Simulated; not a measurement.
All-electron atom: the thorium ion Th83+ in [He] 2s2 2p3.

All-electron calculation, non-relativistic Kohn-Sham, TPSS, spin-polarised, spherical densities, point nucleus; open shells are filled with parallel spins first (spin-orbit coupling, left out, can overturn this in heavy ions); meta-GGA in the generalised Kohn-Sham scheme; relativity is left out, which matters for an element this heavy. Program: a radial shooting solver on a logarithmic mesh with Libxc functionals.

Energy parts (hartree):
part                       energy
total                 -12775.9001
kinetic                12775.6663
electron-nucleus      -25933.1479
Hartree                  495.0488
exchange-correlation    -113.4673

Orbitals (lengths in bohr, moments of r in powers of bohr):
orbital  occ.  eigenvalue (hartree)      <r>       <r^4>
1s up       1             -3877.726  0.01678   3.546e-07
1s down     1             -3875.181  0.01676   3.535e-07
2s up       1             -920.5521  0.06844  0.00004913
2s down     1             -916.5590  0.06859  0.00004958
2p up       3             -908.9006  0.05751  0.00002976
2p down     0             -903.7005  0.05768  0.00003015

The highest occupied level is 2p up at -24732 eV. Virial ratio -V/T = 2.00002. The spin density at the nucleus is 43.2 e/bohr^3 (1s -174.5, 2s 217.7). Spin moment in Bohr magnetons: 3. Summed over all electrons, <r^2> = 0.02365 bohr^2, which gives a Langevin (diamagnetic) susceptibility term of -0.0187 x 10^-6 cm^3/mol.

Time and hardware: the calculation behind this took 0.05 s (wall time) on one thread (processor not recorded).
